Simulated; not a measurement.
Reaction (ligand exchange at the Si–N bond): `N[SiH2]NCO` + H–F → `OCN[SiH2]F` + NH₃

Isolated molecules relaxed with PBE0-D4/def2-TZVP; ΔE leaves out vibrations. CCSD(T)/CBS adds triple-zeta CCSD(T) − MP2 to the extrapolated MP2 energy (def2 sets, frozen cores). This one scheme is used for every species. Functionals use def2-TZVPP. One conformer a species, not always the lowest.

**Question.** Is it downhill or uphill in electronic energy at CCSD(T)/CBS, and by how much? (Best estimate.)

**Answer.** The calculation gave: Downhill: ΔE = -22.3 kcal/mol.

**Question.** What do these levels give: PBE0-D4, r2SCAN, MP2/def2-TZVPP, SCS-MP2/def2-TZVPP, HF/def2-QZVPP, SCS-MP2/def2-QZVPP? (An estimate is asked.)

**Answer.** Computed: PBE0-D4 -21.7, r2SCAN -23.8, MP2/def2-TZVPP -22.1, SCS-MP2/def2-TZVPP -23.1, HF/def2-QZVPP -26.0, SCS-MP2/def2-QZVPP -23.0 kcal/mol.

Largest T1 diagnostic among the species: 0.011.

In def2-TZVPP, CCSD(T) changes the Hartree–Fock value by +3.1 kcal/mol (the triples alone add +0.3 kcal/mol) and MP2 changes it by +3.6 kcal/mol. The D4 term adds +1.2 kcal/mol with B3LYP and +0.6 kcal/mol with PBE0; it sums over pairs of atoms, weighted by their polarisabilities, and B3LYP, whose exchange is more repulsive, gets the larger term.

B3LYP here is the variant with VWN-RPA as its local correlation; programs differ in this.

Wall times of runs on species here (2 to 13 atoms): PBE0-D4/def2-TZVPP single point (4 runs), 0.15 to 3.9 s each; CCSD(T)/def2-TZVPP single point (4 runs), 0.25 s to 5.4 min each. They ran on 2 to 4 threads of AMD EPYC 7R13 or Arm Neoverse V1 (where recorded). Some hosts were shared with other jobs. The program was a development build.
